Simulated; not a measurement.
The lawrencium ion Lr68+, 35 electrons, occupied as [Ar] 3d10 4s2 4p5 (the NIST ground configuration). All-electron calculation, scalar-relativistic Kohn-Sham, PBEsol, spin-polarised, spherical densities, finite nucleus; open shells are filled with parallel spins first (spin-orbit coupling, left out, can overturn this in heavy ions); Fermi nuclear charge, rms radius 5.95 fm (estimated from 0.836 A^(1/3) + 0.57 fm). Program: a radial shooting solver on a logarithmic mesh with Libxc functionals.

Normalised radial functions P(r) = r R(r), r in bohr:

```
   r/bohr * 3d up, o 4p up, + 4d down (the largest magnitude, 3.03, reaches the edge; | marks zero, & curves that meet)
 0.000489                             &
0.0006953                             &
0.0009887                             &
 0.001417                             &
 0.002015                             &o
 0.002865                             &o
 0.004074                             & o
 0.005793                             &  o
 0.008303                             &   o
  0.01181                             |&    o
  0.01679                             |+*     o
  0.02387                             |  + *    o
  0.03394                             |     + o*
  0.04826                             | o       +     *
  0.06917                     o       |            +         *
  0.09836                o            |          +               *
   0.1399                          o +|                     *
   0.1989             +               |           *  o
   0.2828          +                  |  *                o
   0.4053                    +        *        o
   0.5763                           + *o
   0.8195                             &
```

3d up: eigenvalue -9150.6 eV, 0 radial nodes, <r> = 0.117 bohr, 90 % of the charge inside 0.180 bohr. 4p up: eigenvalue -5186.9 eV, 2 radial nodes at r = 0.0516, 0.150 bohr, <r> = 0.259 bohr, 90 % of the charge inside 0.370 bohr. 4d down (empty): eigenvalue -4709.6 eV, 1 radial node at r = 0.136 bohr, <r> = 0.256 bohr, 90 % of the charge inside 0.372 bohr.

Cost: the run behind this took 0.18 s (wall time) on one thread (processor not recorded).
